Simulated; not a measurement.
Pa13+, 78 electrons, occupied as [Xe] 4f14 5d10. Calculated with a radial shooting solver on a logarithmic mesh with Libxc functionals: Dirac Kohn-Sham, BLYP, spin-unpolarised, spherical densities, finite nucleus; Fermi nuclear charge, rms radius 5.6995 fm.

Radial electron density D(r) = 4 pi r^2 rho(r):

```
   r/bohr * D(r) (the largest magnitude, 176, reaches the edge; | marks zero)
 0.001417 |          *
 0.001624 |            *
  0.00186 |              *
 0.002131 |                *
 0.002442 |                   *
 0.002797 |                      *
 0.003205 |                         *
 0.003672 |                            *
 0.004207 |                                *
 0.004819 |                                   *
 0.005521 |                                      *
 0.006326 |                                        *
  0.00719 |                                          *
 0.008237 |                                           *
 0.009437 |                                           *
  0.01081 |                                          *
  0.01239 |                                         *
  0.01419 |                                       *
  0.01626 |                                      *
  0.01863 |                                      *
  0.02134 |                                      *
  0.02445 |                                         *
  0.02801 |                                             *
  0.03209 |                                                 *
  0.03677 |                                                    *
  0.04179 |                                                      *
  0.04788 |                                                     *
  0.05485 |                                                  *
  0.06284 |                                              *
    0.072 |                                            *
  0.08249 |                                            *
   0.0945 |                                               *
   0.1083 |                                                   *
    0.124 |                                                    *
   0.1421 |                                                *
   0.1628 |                                         *
   0.1865 |                                  *
   0.2137 |                               *
   0.2429 |                                 *
   0.2783 |                                     *
   0.3188 |                                    *
   0.3653 |                               *
   0.4185 |                       *
   0.4794 |                *
   0.5493 |            *
   0.6293 |           *
    0.721 |          *
    0.826 |        *
   0.9464 |      *
    1.084 |   *
    1.232 | *
    1.412 |*
    1.617 *
    1.853 *
    2.123 *
    2.432 *
    2.787 *
```

D(r) has 4 maxima, at r = 0.00899, 0.0428, 0.119, 0.297 bohr, and minima at 0.0183, 0.0755, 0.212 bohr, inside which lie 2.06, 10.92, 30.11 electrons.

The calculation behind this took 0.17 s on one thread (processor not recorded).
